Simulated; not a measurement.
Es45+, configuration [Kr] 4d10 4f8. All-electron calculation, Dirac Kohn-Sham, LDA (Slater exchange, Perdew-Wang correlation), spin-unpolarised, spherical densities, point nucleus; open shells fill j = l - 1/2 first. Program: a radial shooting solver on a logarithmic mesh with Libxc functionals.

Unscreened Slater integrals over Kohn-Sham orbitals (hartree). Large and small components are both included.

| integral | value |
|---|---|
| F0(4f7/2,4f7/2) | 3.2010 |
| F2(4f7/2,4f7/2) | 1.7093 |
| F4(4f7/2,4f7/2) | 1.1190 |
| F6(4f7/2,4f7/2) | 0.81989 |
| F0(4f7/2,4f5/2) | 3.2238 |
| F2(4f7/2,4f5/2) | 1.7175 |
| F4(4f7/2,4f5/2) | 1.1235 |
| G2(4f7/2,4f5/2) | 1.6951 |
| G4(4f7/2,4f5/2) | 1.1095 |
| G6(4f7/2,4f5/2) | 0.81282 |
| F0(4f7/2,4d5/2) | 3.0408 |
| F2(4f7/2,4d5/2) | 1.5108 |
| F4(4f7/2,4d5/2) | 0.97940 |
| G1(4f7/2,4d5/2) | 1.5331 |
| G3(4f7/2,4d5/2) | 1.0615 |
| G5(4f7/2,4d5/2) | 0.78098 |
| F0(4f7/2,4d3/2) | 3.0921 |
| F2(4f7/2,4d3/2) | 1.5463 |
| G3(4f7/2,4d3/2) | 1.0995 |
| G5(4f7/2,4d3/2) | 0.80567 |
| F0(4f5/2,4f5/2) | 3.2473 |
| F2(4f5/2,4f5/2) | 1.7267 |
| F4(4f5/2,4f5/2) | 1.1287 |
| F0(4f5/2,4d5/2) | 3.0598 |
| F2(4f5/2,4d5/2) | 1.5099 |
| F4(4f5/2,4d5/2) | 0.97535 |
| G1(4f5/2,4d5/2) | 1.5118 |
| G3(4f5/2,4d5/2) | 1.0473 |
| G5(4f5/2,4d5/2) | 0.77059 |
| F0(4f5/2,4d3/2) | 3.1123 |
| F2(4f5/2,4d3/2) | 1.5466 |
| G1(4f5/2,4d3/2) | 1.6039 |
| G3(4f5/2,4d3/2) | 1.1010 |
| F0(4d5/2,4d5/2) | 2.9538 |
| F2(4d5/2,4d5/2) | 1.5016 |
| F4(4d5/2,4d5/2) | 1.0200 |
| F0(4d5/2,4d3/2) | 2.9983 |
| F2(4d5/2,4d3/2) | 1.5184 |
| G2(4d5/2,4d3/2) | 1.5034 |
| G4(4d5/2,4d3/2) | 1.0218 |
| F0(4d3/2,4d3/2) | 3.0459 |
| F2(4d3/2,4d3/2) | 1.5404 |

Timing: the run behind this took 0.12 s of wall time on one thread (processor not recorded).
